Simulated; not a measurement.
Species: Lr+. Configuration: [Rn] 5f13.5 7s2 7p0.5 (fractional occupations, a model configuration).

Calculated with a radial shooting solver on a logarithmic mesh with Libxc functionals: Dirac Kohn-Sham, BLYP, spin-unpolarised, spherical densities, finite nucleus; open shells fill j = l - 1/2 first; Fermi nuclear charge, rms radius 5.95 fm (estimated from 0.836 A^(1/3) + 0.57 fm).

Energy parts (hartree):
part                        energy
total                  -37727.6081
kinetic                 49654.8165
electron-nucleus      -100571.3217
Hartree                 13784.3550
exchange-correlation     -595.4580

Orbitals (lengths in bohr, moments of r in powers of bohr):
| orbital | occ. | eigenvalue (hartree) | <r> | <r^2> | <r^4> |
|---|---|---|---|---|---|
| 1s1/2 | 2 | -5632.734 | 0.01143 | 0.0001871 | 1.047e-07 |
| 2s1/2 | 2 | -1100.754 | 0.04704 | 0.002700 | 0.00001331 |
| 2p1/2 | 2 | -1067.815 | 0.03732 | 0.001800 | 7.269e-06 |
| 2p3/2 | 4 | -816.7609 | 0.04918 | 0.002952 | 0.00001720 |
| 3s1/2 | 2 | -287.7660 | 0.1234 | 0.01760 | 0.0004737 |
| 3p1/2 | 2 | -272.1804 | 0.1149 | 0.01557 | 0.0003908 |
| 3p3/2 | 4 | -212.6570 | 0.1361 | 0.02156 | 0.0007286 |
| 3d3/2 | 4 | -188.1645 | 0.1165 | 0.01594 | 0.0004473 |
| 3d5/2 | 6 | -177.0078 | 0.1225 | 0.01750 | 0.0005292 |
| 4s1/2 | 2 | -78.21509 | 0.2656 | 0.07985 | 0.009121 |
| 4p1/2 | 2 | -70.84621 | 0.2620 | 0.07835 | 0.008986 |
| 4p3/2 | 4 | -54.47462 | 0.3018 | 0.1035 | 0.01552 |
| 4d3/2 | 4 | -42.88113 | 0.2947 | 0.1000 | 0.01527 |
| 4d5/2 | 6 | -40.02881 | 0.3059 | 0.1075 | 0.01758 |
| 4f5/2 | 6 | -24.75127 | 0.2873 | 0.09571 | 0.01575 |
| 4f7/2 | 8 | -23.94505 | 0.2926 | 0.09912 | 0.01682 |
| 5s1/2 | 2 | -18.62585 | 0.5359 | 0.3214 | 0.1441 |
| 5p1/2 | 2 | -15.51148 | 0.5497 | 0.3398 | 0.1637 |
| 5p3/2 | 4 | -11.15503 | 0.6326 | 0.4495 | 0.2872 |
| 5d3/2 | 4 | -6.60315 | 0.6861 | 0.5347 | 0.4276 |
| 5d5/2 | 6 | -5.96479 | 0.7139 | 0.5789 | 0.5026 |
| 5f5/2 | 6 | -0.90501 | 0.9618 | 1.118 | 2.542 |
| 5f7/2 | 7.5 | -0.80527 | 0.9936 | 1.198 | 2.994 |
| 6s1/2 | 2 | -2.99317 | 1.170 | 1.531 | 3.370 |
| 6p1/2 | 2 | -2.03359 | 1.291 | 1.875 | 5.238 |
| 6p3/2 | 4 | -1.33627 | 1.563 | 2.754 | 11.52 |
| 7s1/2 | 2 | -0.45755 | 3.083 | 10.66 | 169.6 |
| 7p1/2 | 0.5 | -0.28875 | 3.785 | 16.15 | 399.1 |
| 7p3/2 | 0 | -0.22466 | 4.516 | 22.93 | 792.5 |

The highest occupied level is 7p1/2 at -7.857 eV. The density falls to 0.001 e/bohr^3 at r = 4.73 bohr. Summed over all electrons, <r^2> = 75.14 bohr^2, which gives a Langevin (diamagnetic) susceptibility term of -59.5 x 10^-6 cm^3/mol. The electron density at the nucleus is 1.575e+07 e/bohr^3.

The run behind this needed 0.18 s of wall time on one thread (processor not recorded).
